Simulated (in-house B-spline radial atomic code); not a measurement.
## Ionising Rf3+ with different functionals

Computed with an all-electron radial atomic-structure program (B-spline basis): four-component Dirac-Coulomb Hamiltonian, Fermi nucleus of rms radius 5.95324 fm, spin-restricted, spherical fractional occupations for the functionals, and exact exchange of hybrids averaged over the configuration. The ionisation energy is the difference of two self-consistent energies, [Rn] 5f14 7s1 → [Rn] 5f14, without Breit or QED terms; ε is the level of the shell that loses the electron (mean over j).

```csv
method,rung,ΔSCF (eV),-ε(7s) (eV)
BHandHLYP,global hybrid,31.87,29.84
B3LYP,global hybrid,32.16,28.93
B97-1,global hybrid,31.75,28.66
LC-wPBE,range-separated hybrid,31.61,31.16
```

Question: Among the functionals, which spreads more, the ΔSCF values or the orbital energies?

Answer: The orbital energies: ΔSCF values span about 0.56 eV and the orbital energies 2.50 eV; here energy differences depend much less on the functional than eigenvalues do.

Question: How do they compare with the NIST value?

Answer: NIST lists 31.87 eV ± 0.04 (tabulated theory, ground level to ground level). Errors run from -0.26 to +0.29 eV; BHandHLYP is closest (-0.00 eV), but part of that can be cancellation, since the calculations leave out Breit-QED terms, spin polarisation.

Cost: 3 timed runs behind this took 5.4 to 31 s of wall time each, on one thread (processor not recorded).
